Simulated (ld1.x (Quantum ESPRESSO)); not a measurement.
**PBE TM dataset for At (Z = 85), scalar-relativistic all-electron reference.**

Input for ld1.x (Quantum ESPRESSO) 7.5:

```
&input
   title='At', zed=85., rel=1, dft='PBE', iswitch=3,
   config='[Xe] 4f14 5d10 5f-2 6s2 6p3',
   nld=4, rlderiv=2.15, eminld=-12.0, emaxld=5.0, deld=0.04
 /
 &inputp
   pseudotype=2, tm=.true., lloc=0,
   nlcc=.false.,
   file_pseudopw='At.UPF', file_wfcaegen='ae.wfc', file_wfcncgen='nc.wfc', file_beta='beta', file_chi='chi'
 /
4
5P  2  1   6.00   0.00  1.40  1.40  0.0
5D  3  2  10.00   0.00  1.95  1.95  0.0
5F  4  3  -2.00   0.35  1.90  1.90  0.0
6S  1  0   2.00   0.00  1.70  1.70  0.0
 &test
   configts(1)='5p6 5d10 6s2 6p3'
 /
```

Command:

```bash
ld1.x < At.in > At.out
```

Output (shortened: banner, matrices, multipoles, cross overlaps and the repeated all-electron block are left out):

```
Program LD1 v.7.5
     --------------------------- All-electron run ----------------------------

     At
     scalar relativistic calculation

     atomic number is 85.00
     dft =PBE   lsd =0 sic =0 latt =0  beta=0.20 tr2=1.0E-14
     Exchange-correlation= PBE
                           (   1   4   3   4   0   0   0)
     mesh =1285 r(mesh) = 100.21809 a.u. xmin = -7.00 dx = 0.01250
     1 Ry =  13.60569312 eV, c = 137.03599908

     n l     nl                  e(Ry)          e(Ha)          e(eV)
     1 0     1S 1( 2.00)     -7053.2395     -3526.6198    -95964.2126
     2 0     2S 1( 2.00)     -1279.8187      -639.9093    -17412.8204
     2 1     2P 1( 6.00)     -1088.2784      -544.1392    -14806.7825
     3 0     3S 1( 2.00)      -313.3308      -156.6654     -4263.0828
     3 1     3P 1( 6.00)      -259.0111      -129.5056     -3524.0260
     4 0     4S 1( 2.00)       -74.8810       -37.4405     -1018.8079
     4 1     4P 1( 6.00)       -57.0986       -28.5493      -776.8656
     3 2     3D 1(10.00)      -206.2555      -103.1277     -2806.2485
     5 0     5S 1( 2.00)       -15.1176        -7.5588      -205.6849
     5 1     5P 1( 6.00)        -9.9934        -4.9967      -135.9667
     4 2     4D 1(10.00)       -37.3324       -18.6662      -507.9326
     4 3     4F 1(14.00)       -15.7090        -7.8545      -213.7319
     5 2     5D 1(10.00)        -4.3109        -2.1554       -58.6527
     6 0     6S 1( 2.00)        -2.7370        -1.3685       -37.2390
     6 1     6P 1( 3.00)        -1.6958        -0.8479       -23.0725

     final scf error:  1.7E-15 reached in  26 iterations

     Etot =  -45733.715499 Ry,  -22866.857750 Ha, -622238.898458 eV

     Ekin =   52286.435652 Ry,   26143.217826 Ha,  711393.197977 eV
     Encl = -114518.016996 Ry,  -57259.008498 Ha,-1558096.996296 eV
     Eh   =   17318.946888 Ry,    8659.473444 Ha,  235636.276570 eV
     Exc  =    -821.081044 Ry,    -410.540522 Ha,  -11171.376709 eV

     normalization and overlap integrals

     s(1S/1S) =  1.000000  <r> =   0.0153  <r2> =    0.0003  r(max) =   0.0093
     s(2S/2S) =  1.000000  <r> =   0.0643  <r2> =    0.0049  r(max) =   0.0541
     s(2P/2P) =  1.000000  <r> =   0.0588  <r2> =    0.0042  r(max) =   0.0454
     s(3S/3S) =  1.000000  <r> =   0.1659  <r2> =    0.0315  r(max) =   0.1526
     s(3P/3P) =  1.000000  <r> =   0.1685  <r2> =    0.0329  r(max) =   0.1545
     s(4S/4S) =  1.000000  <r> =   0.3632  <r2> =    0.1488  r(max) =   0.3438
     s(4P/4P) =  1.000000  <r> =   0.3884  <r2> =    0.1713  r(max) =   0.3614
     s(3D/3D) =  1.000000  <r> =   0.1528  <r2> =    0.0273  r(max) =   0.1249
     s(5S/5S) =  1.000000  <r> =   0.7884  <r2> =    0.6954  r(max) =   0.7370
     s(5P/5P) =  1.000000  <r> =   0.8947  <r2> =    0.9003  r(max) =   0.8248
     s(4D/4D) =  1.000000  <r> =   0.4064  <r2> =    0.1903  r(max) =   0.3706
     s(4F/4F) =  1.000000  <r> =   0.4177  <r2> =    0.2071  r(max) =   0.3270
     s(5D/5D) =  1.000000  <r> =   1.1176  <r2> =    1.4315  r(max) =   0.9703
     s(6S/6S) =  1.000000  <r> =   1.8842  <r2> =    3.9733  r(max) =   1.6818
     s(6P/6P) =  1.000000  <r> =   2.3553  <r2> =    6.2361  r(max) =   2.0800

     ------------------------ End of All-electron run ------------------------

     --------------------- Generating NC pseudopotential ---------------------

      Generating local pot.: lloc=0, matching radius rcloc =   1.7000

      Wfc   5P  rcut= 1.394  Using Troullier-Martins method

      Wfc   5D  rcut= 1.930  Using Troullier-Martins method

      Wfc   5F  rcut= 1.882  Using Troullier-Martins method

     ------------------- End of pseudopotential generation -------------------

     Computing logarithmic derivative in   2.14603

       Warning: n=2, l=1 expected 0 nodes, found 1
       Setting wfc to zero for this iteration
       (This warning will only be printed once per wavefunction)

       Warning: n=3, l=2 expected 0 nodes, found 1
       Setting wfc to zero for this iteration
       (This warning will only be printed once per wavefunction)

     Message from routine run_pseudo:
     Warning: convergence not achieved
     Computing logarithmic derivative in   2.14603
     Computing the partial wave expansion
       no projector for channel:   0
     R is outside the sphere for l=    1 j= 0.00
     R is outside the sphere for l=    2 j= 0.00
     R is outside the sphere for l=    3 j= 0.00

     ---------------------- Testing the pseudopotential ----------------------

     At
     scalar relativistic calculation

     atomic number is 85.00   valence charge is 23.00
     dft =PBE   lsd =0 sic =0 latt =0  beta=0.20 tr2=1.0E-14
     mesh =1285 r(mesh) = 100.21809 xmin = -7.00 dx = 0.01250

     n l     nl             e AE (Ry)        e PS (Ry)    De AE-PS (Ry)
     2 1     5P   1( 6.00)       -9.99336       -9.99337        0.00000
     3 2     5D   1(10.00)       -4.31089       -4.31089        0.00000
     1 0     6S   1( 2.00)       -2.73701       -2.73703        0.00001
     3 1     6P   1( 3.00)       -1.69580       -1.46520       -0.23060  !

     eps = 1.9E-11  iter =201

     Etot =  -45733.715499 Ry,  -22866.857750 Ha, -622238.898458 eV
     Etotps =  -410.094937 Ry,    -205.047469 Ha,   -5579.625866 eV

     Ekin =     138.958678 Ry,      69.479339 Ha,    1890.629123 eV
     Encl =    -600.030348 Ry,    -300.015174 Ha,   -8163.828774 eV
     Ehrt =     306.623264 Ry,     153.311632 Ha,    4171.822032 eV
     Ecxc =     -31.217553 Ry,     -15.608776 Ha,    -424.736441 eV
     Epseu=    -224.428978 Ry,    -112.214489 Ha,   -3053.511807 eV

     ---------------------- End of pseudopotential test ----------------------
```

Generation and configuration tests took about 4.5 s on one core of a shared server CPU.
